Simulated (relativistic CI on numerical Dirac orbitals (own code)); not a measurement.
**Slater and spin-orbit integrals, Ds²²⁺**

Calculated at this level of theory: Dirac-Coulomb-Breit CI, orbitals from a KLI potential per configuration, model QED (radiative potential, 1s self-energy scaled to tabulated hydrogen-like ionisation energies), unscaled Slater integrals (own radial code, finite nucleus).

Slater integrals F^k, G^k are unscaled and averaged over j, outside the closed core [Kr] 4d10 4f14 5p6 5d10; ζ comes from projecting the Hamiltonian with its Breit term on Σ l·s of the shell.

- 5s²5f⁸6s²: F^2(5f,5f) = 155270, F^4(5f,5f) = 105280, F^6(5f,5f) = 79037, ζ(5f) = 14367 cm⁻¹; <r>(5f) = 0.6597, <r^2>(5f) = 0.4956 (bohr units).
- 5s²5f¹⁰: F^2(5f,5f) = 154220, F^4(5f,5f) = 104530, F^6(5f,5f) = 78451, ζ(5f) = 13993 cm⁻¹; <r>(5f) = 0.6646, <r^2>(5f) = 0.5029 (bohr units).
- 5s²5f⁹6s: F^2(5f,5f) = 154730, F^4(5f,5f) = 104890, F^6(5f,5f) = 78735, ζ(5f) = 14179, G^3(5f,6s) = 60534 cm⁻¹; <r>(5f) = 0.6622, <r^2>(5f) = 0.4993, <r>(6s) = 0.8672, <r^2>(6s) = 0.8334 (bohr units).

Averages of the first 7 configurations, taken without configuration mixing, which lowers the lowest level and can move excited configurations by several eV; other configurations of the list can lie among them:

```
Configuration  Parity  States  Average energy above the lowest level (eV)
    5s²5f⁸6s²    even    3003                                        22.0
      5s²5f¹⁰    even    1001                                        76.9
     5s²5f⁹6s     odd    4004                                        48.2
  5s²5f⁷6s²7s     odd    6864                                       225.0
     5s5f⁹6s²     odd    4004                                       714.1
     5s5f¹⁰6s    even    4004                                       737.9
      5f¹⁰6s²    even    1001                                      1410.6
```

Time and hardware: the calculation behind this took 1 s (wall time) on one thread (processor not recorded).
